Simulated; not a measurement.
All-electron atom: the selenium ion Se2+ in [Ar] 3d9 4s2 4p2 4d1 (not the ground configuration). All-electron calculation, scalar-relativistic Kohn-Sham, B86b exchange with PBE correlation, spin-unpolarised, spherical densities, finite nucleus; Fermi nuclear charge, rms radius 4.14 fm. Program: a radial shooting solver on a logarithmic mesh with Libxc functionals.

Local quantities along the radius. ELF = 1/(1 + alpha^2) is the electron localisation function; alpha = (tau - tau_W)/tau_unif compares the Pauli kinetic energy density with that of the uniform gas. tau is taken from the large components.

```
   r/bohr * ELF (the largest magnitude, 1, reaches the edge; | marks zero)
 0.001478 |                                                      *
 0.001693 |                                                      *
 0.001956 |                                                      *
 0.002241 |                                                      *
 0.002588 |                                                      *
 0.002965 |                                                      *
 0.003396 |                                                      *
 0.003923 |                                                      *
 0.004494 |                                                      *
  0.00519 |                                                      *
 0.005946 |                                                      *
 0.006812 |                                                      *
 0.007868 |                                                      *
 0.009014 |                                                      *
  0.01041 |                                                      *
  0.01193 |                                                      *
  0.01366 |                                                      *
  0.01578 |                                                      *
  0.01808 |                                                      *
  0.02088 |                                                     *
  0.02392 |                                                     *
  0.02741 |                                                    *
  0.03165 |                                                  *
  0.03626 |                                              *
  0.04188 |                                       *
  0.04798 |                              *
  0.05497 |                     *
  0.06348 |                *
  0.07273 |                *
  0.08399 |                    *
  0.09623 |                           *
   0.1102 |                                   *
   0.1273 |                                         *
   0.1459 |                                           *
   0.1671 |                                          *
    0.193 |                                    *
   0.2211 |                         *
   0.2554 |               *
   0.2926 |            *
   0.3352 |                 *
   0.3871 |                             *
   0.4435 |                                     *
   0.5122 |                                         *
   0.5868 |                                         *
   0.6723 |                                      *
   0.7765 |                               *
   0.8896 |                   *
    1.027 |           *
    1.177 |         *
    1.348 |               *
    1.557 |                          *
    1.784 |                               *
    2.061 |                            *
    2.361 |                   *
    2.705 |         *
    3.124 |   *
    3.579 | *
    4.133 |*
    4.735 *
    5.425 *
    6.265 *
    7.178 *
    8.289 *
```

On this mesh the ELF has minima near r = 0.073, 0.29, 1.2 bohr, which separate the shells, and maxima near 0.15 (0.79), 0.59 (0.77), 1.8 (0.59).

Cost: the run behind this needed 0.1 s of wall time on one thread of Intel Xeon Platinum 8375C. The host was shared, so the time is rough.
